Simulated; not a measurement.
C$_{2}$H$_{7}$NOSi (`NC1([SiH3])CO1`). Total charge 0; spin multiplicity 1.

```xyz
12

N    -0.321    1.458    0.574
C    -0.168    0.104    0.213
Si    0.462   -0.196   -1.538
C     0.099   -0.888    1.251
O    -1.179   -0.850    0.645
H    -0.982    1.938   -0.023
H    -0.605    1.575    1.538
H     0.492   -1.659   -1.783
H     1.823    0.375   -1.703
H    -0.458    0.464   -2.504
H     0.135   -0.551    2.287
H     0.701   -1.771    1.043
```

Task: What are the harmonic wavenumbers in cm⁻¹ at PBE0-D4/def2-TZVP (finite differences of forces, unscaled)? (Estimate.)

Result: Computed: 118, 209, 233, 327, 361, 431, 580, 646, 649, 766, 802, 901, 916, 939, 945, 998, 1124, 1146, 1183, 1309, 1405, 1528, 1661, 2221, 2236, 2247, 3083, 3165, 3529, 3616.

Task: Is this a minimum?

Result: Yes, all 30 modes are real.

Task: Give the ideal-gas thermochemistry at 298.15 K and 1 bar (rigid rotor, harmonic oscillator; point group C1, symmetry number 1).

Result: Zero-point energy 234.9 kJ/mol; H(298) − E = 254.5 kJ/mol; entropy 328.1 J/(mol·K), of which translation 164.9, rotation 109.8, vibration 53.5; G(298) − E = 156.7 kJ/mol.

Wall-clock times of runs on this molecule (12 atoms): PBE0-D4/def2-TZVP relaxation, 18 s; PBE0-D4/def2-TZVP vibrational analysis, 87 s. They ran on 4 threads of Intel Xeon 6975P-C. The hosts were shared, and the program was a development build.
